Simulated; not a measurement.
Trend from Li to Fr: ionisation energy by Delta-SCF between NIST ground configurations, and size. Calculated with a radial shooting solver on a logarithmic mesh with Libxc functionals: Dirac Kohn-Sham, PBE, spin-unpolarised, spherical densities, finite nucleus; Fermi nuclear charge, rms radius of each element as measured or else 0.836 A^(1/3) + 0.57 fm.

species  configuration  IE (eV)  NIST (eV)  kind  -e(HOMO) (eV)  outermost  <r> outermost (bohr)  r at 0.001 e/bohr^3 (bohr)
Li            [He] 2s1    5.296      5.392  exp.  2.874 (2s1/2)      2s1/2                  3.91                        4.16
K             [Ar] 4s1    4.314      4.341  exp.  2.319 (4s1/2)      4s1/2                  5.01                        4.39
Rb            [Kr] 5s1    4.153      4.177  exp.  2.231 (5s1/2)      5s1/2                  5.25                        4.51
Cs            [Xe] 6s1    3.863      3.894  exp.  2.086 (6s1/2)      6s1/2                  5.69                        4.72
Fr            [Rn] 7s1    4.030      4.073  exp.  2.170 (7s1/2)      7s1/2                  5.52                        4.91

Reference values: NIST Atomic Spectra Database (exp. = measured, semi-emp. = semi-empirical, theory = theoretical value adopted there). Spin polarisation and multiplet splitting are left out, so open shells lie too high by an amount that depends on their filling.

Beside tabulated values, note that spin-unpolarised runs miss the spin-polarisation part of the exchange energy of open shells.

Time and hardware: 10 timed runs behind this took 0.02 to 0.2 s of wall time each (median 0.11 s), on one thread (processor not recorded).
